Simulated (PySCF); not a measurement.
# Computed properties of Ga(F)(OH)2(SH2) (FGaH4O2S), SMILES S.[F][Ga]([OH])[OH] (of its parts, which are bonded in the computed structure), neutral, multiplicity 1

Ga(F)(OH)2(SH2) (FGaH4O2S), SMILES S.[OH][Ga]([OH])[F] (of its parts, which are bonded in the computed structure), neutral, multiplicity 1. Geometry: B3LYP-D3(BJ)/def2-SVP. The structure was generated by enumeration; whether it is a known compound was not checked. Other conformers were not sampled. All values are computed for the isolated molecule unless a solvent is named; none is compared with measurement here.

**Structure.** All 21 harmonic modes at B3LYP-D3(BJ)/def2-SVP (PySCF) are real, so it is a minimum.

**Vibrations.** The strongest infrared lines (harmonic, unscaled, degenerate partners summed) lie at 273 cm⁻¹ (132 km/mol, H 85 %, O 11 %), 839 cm⁻¹ (121 km/mol, H 89 %, O 8 %), 721 cm⁻¹ (111 km/mol, O 73 %, Ga 25 %). The softest mode is at 74 cm⁻¹ and the zero-point energy is 29.1 kcal/mol.

**Electronic structure.** M06-2X/def2-TZVP (PySCF) places the frontier levels at -10.12 and 0.35 eV, a gap of 10.47 eV, and gives a dipole moment of 2.44 D and a mean polarisability of 51.0 bohr³. PBE/def2-TZVP (PySCF) at the same geometry gives -6.87 and -1.45 eV, so its gap is 5.05 eV narrower. An orbital gap is neither the optical nor the fundamental gap.

**Excitations.** TDA-M06-2X/def2-SVPD (PySCF) has S1 at 6.79 eV (183 nm, f = 0.000, dark); the most intense of the 10 singlets computed lies at 7.14 eV (f = 0.18). T1 (TDA) is at 6.46 eV, 0.33 eV under S1. TDA-PBE/def2-SVPD (PySCF) puts S1 at 5.47 eV. No vertical singlet excitation falls in the visible range (under 3.1 eV).

**NMR.** GIAO shifts at PBE0/pcSseg-1 (PySCF) (non-relativistic, atoms alike by connectivity averaged): ¹H from 1.5 to 3.4 ppm against TMS; ¹⁹F at -168.3 ppm against CFCl3.
